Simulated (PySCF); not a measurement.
Species: C2H12Ge2Si.
Bonds: C1–C2, C2–Si3, Si3–Ge4, Ge4–Ge5. Hydrogens: H6, H7, H8 on C1; H9, H10 on C2; H11, H12 on Si3; H13, H14 on Ge4; H15, H16, H17 on Ge5.

Torsions of this conformer, `[CH3:1][CH2:2][SiH2:3][GeH2:4][GeH3:5]`: C1–C2–Si3–Ge4 59°, C2–Si3–Ge4–Ge5 35°.

The closed-shell ground state was solved at several levels (PySCF, density fitting, gas phase). The structure is a single GFN2-xTB conformer in the gas phase; no vibrational or solvent corrections. Relativistic effects, spin–orbit coupling among them, are left out although an element past zinc is present.

```
              level  basis functions  total energy (Eh)  HOMO (eV)  LUMO (eV)  gap (eV)  dipole (D)
CAM-B3LYP/def2-SVPD              236         -4526.4522      -9.22       0.43      9.65        1.16
      PBE0/pcSseg-1              200         -4525.7232      -8.11      -0.32      7.79        1.16
```

Q: What might PBE0/def2-SVPD (236 basis functions) give for the same quantities?

A: Total energy -4525.5197 Eh, HOMO -8.01 eV, LUMO -0.42 eV, gap 7.59 eV, dipole 1.14 D.

Q: Over all these levels, which gives the widest orbital gap and which the narrowest?

A: CAM-B3LYP/def2-SVPD (range-separated hybrid) has the widest, 9.65 eV, and PBE0/def2-SVPD (global hybrid, 25 % exact exchange) the narrowest, 7.59 eV. The two share the basis. From the narrowest to the widest the HOMO moves by -1.21 eV and the LUMO by +0.85 eV.

Q: How far do the dipole and the HOMO energy spread over the levels?

A: The dipole runs from 1.14 to 1.16 D (mean 1.15 D) and the HOMO from -9.22 to -8.01 eV.

Wall-clock times with 17 atoms in the input: PBE0/pcSseg-1 NMR shielding, 37 s; TDDFT PBE0/def2-SVPD, 58 s; TDDFT CAM-B3LYP/def2-SVPD, 87 s. They ran on one thread of Arm Neoverse V2. The times give a sense of scale, and aren't a controlled comparison. The hosts were shared with other jobs.
